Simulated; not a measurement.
Al(OMe2)H3 (C2H9AlO). The state is a triplet with charge 0. Geometry PBE0-D4/def2-SVP, that of the neutral singlet; atoms count from 1.

Cartesian coordinates in Å:
```
Al -1.092 0.059 -1.490
O 0.241 -0.181 -0.013
C -0.119 -0.947 1.126
C 1.170 0.859 0.247
H -0.810 -1.728 0.786
H -0.613 -0.311 1.879
H 0.782 -1.410 1.559
H 0.743 1.592 0.951
H 2.095 0.432 0.665
H 1.387 1.346 -0.712
H -0.093 0.604 -2.620
H -2.070 1.137 -0.805
H -1.622 -1.452 -1.573
```

At PBE0-D4/def2-TZVP a singlet of charge 0 lies 5.98 eV below the triplet at the same geometry.

Q: Estimate the Mulliken populations from the PBE0/def2-TZVP orbitals of the program.

A: 
| atom | charge (e) | spin (α − β) |
| --- | --- | --- |
| Al1 | -0.41 | 1.19 |
| O2 | -0.07 | -0.02 |
| C3 | -0.17 | -0.05 |
| C4 | -0.17 | -0.05 |
| H5 | 0.14 | 0.03 |
| H6 | 0.11 | 0.03 |
| H7 | 0.13 | 0.01 |
| H8 | 0.11 | 0.03 |
| H9 | 0.13 | 0.01 |
| H10 | 0.14 | 0.03 |
| H11 | -0.05 | 0.13 |
| H12 | 0.15 | 0.52 |
| H13 | -0.05 | 0.12 |
Mulliken values depend strongly on the basis.

Q: Where does the spin sit?

A: Summed by element: Al 1.19, O -0.02, C -0.09, H 0.93, of 2 unpaired in all. Largest on single atoms: Al1 1.19, H12 0.52, H11 0.13.

Q: And the Mayer bond orders between heavy atoms (over 0.3)?

A: Al1–O2 0.37 (2.00 Å); O2–C3 0.90 (1.42 Å); O2–C4 0.90 (1.42 Å).
